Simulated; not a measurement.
Reaction (redistribution): `C[O][Al]([CH3])[F]` + `[AlH2][I]` → `[CH3][Al]([F])[I]` + `C[O][AlH2]`

Gas-phase electronic energies from the program, PBE0-D4/def2-TZVP geometries. CCSD(T)/CBS adds triple-zeta CCSD(T) − MP2 to the extrapolated MP2 energy (def2 sets, frozen cores). DFT in def2-TZVPP. HSE06 is defined as in plane-wave codes. Elements past krypton have def2 core potentials. For I outer-core shells are correlated without core-valence functions, which leaves a few kJ/mol of doubt a bond. Each species was taken in one conformer, which may not be the lowest.

`C[O][Al]([CH3])[F]`:

Z-matrix (Å, degrees):
```
C
O 1 1.398
H 1 1.096 2 112.5
H 1 1.095 2 110.0 3 120.6
H 1 1.095 2 110.0 3 -120.7
Al 2 1.678 1 136.4 3 -0.1
F 6 1.654 2 117.9 1 0.1
C 6 1.930 2 121.5 1 -179.9
H 8 1.093 6 111.0 2 -121.9
H 8 1.094 6 110.9 2 119.6
H 8 1.091 6 111.5 2 -1.1
```

`[AlH2][I]`:

Cartesian coordinates in Å:
```
Al 0.024 -0.131 0.212
I -0.214 1.163 -1.881
H 1.053 0.392 1.286
H -0.863 -1.424 0.382
```

`[CH3][Al]([F])[I]`:

Cartesian coordinates in Å:
```
C -0.818 0.538 0.024
Al 0.824 -0.457 -0.169
F 1.744 -0.280 -1.523
I 1.689 -2.034 1.515
H -1.320 0.314 0.967
H -0.617 1.612 -0.016
H -1.501 0.307 -0.798
```

`C[O][AlH2]`:

```xyz
8

C    -0.781   -0.854   -0.501
O     0.403   -0.114   -0.485
Al    1.045    1.052    0.550
H    -1.334   -0.660   -1.426
H    -1.439   -0.616    0.345
H    -0.556   -1.925   -0.464
H     0.205    1.485    1.824
H     2.458    1.631    0.159
```

Task: Is it downhill or uphill in electronic energy at CCSD(T)/CBS, and by how much? (An estimate is asked.)

Result: The calculation gave: Uphill: ΔE = +0.03 eV.

Task: What do these levels give: revPBE-D4, BLYP-D4, B97M-V, PBE0-D4, r2SCAN0-D4, r2SCAN, r2SCAN0, HSE06, HF/def2-SVP, HF/def2-QZVPP, HF/CBS(def2), CCSD/CBS(def2)? (Estimate.)

Result: the program gave: revPBE-D4 0.02, BLYP-D4 0.02, B97M-V 0.00, PBE0-D4 0.04, r2SCAN0-D4 0.05, r2SCAN 0.03, r2SCAN0 0.05, HSE06 0.05, HF/def2-SVP 0.10, HF/def2-QZVPP 0.07, HF/CBS(def2) 0.07, CCSD/CBS(def2) 0.04 eV.

Largest T1 diagnostic among the species: 0.012.

In def2-TZVPP, CCSD(T) changes the Hartree–Fock value by −0.03 eV (the triples alone add −0.01 eV) and MP2 changes it by −0.05 eV. Leaving LDA and LC-ωPBE aside and taking each functional with its dispersion term where it has one, the values spread over 0.04 eV, from B97M-V to r2SCAN0-D4.

Wall-clock times of runs on species here (4 to 11 atoms): LC-wPBE/def2-TZVPP single point (3 runs), 0.65 to 1.8 s each on 4 threads; BLYP-D4/def2-TZVPP single point (4 runs), 0.55 to 1.5 s each on 2 to 4 threads; CCSD(T)/def2-SVP single point (4 runs), 0.35 to 3.4 s each on 2 to 4 threads; B97M-V/def2-TZVPP single point (4 runs), 1.9 to 6.5 s each on 2 to 4 threads; MP2/def2-QZVPP single point (3 runs), 4.7 to 14 s each on 2 to 4 threads; PBE0-D4/def2-TZVP vibrational analysis (4 runs), 4.3 s to 1.7 min each on 2 to 4 threads. The processor was Arm Neoverse V2 (where recorded). Some hosts were shared, and the program was a development build.
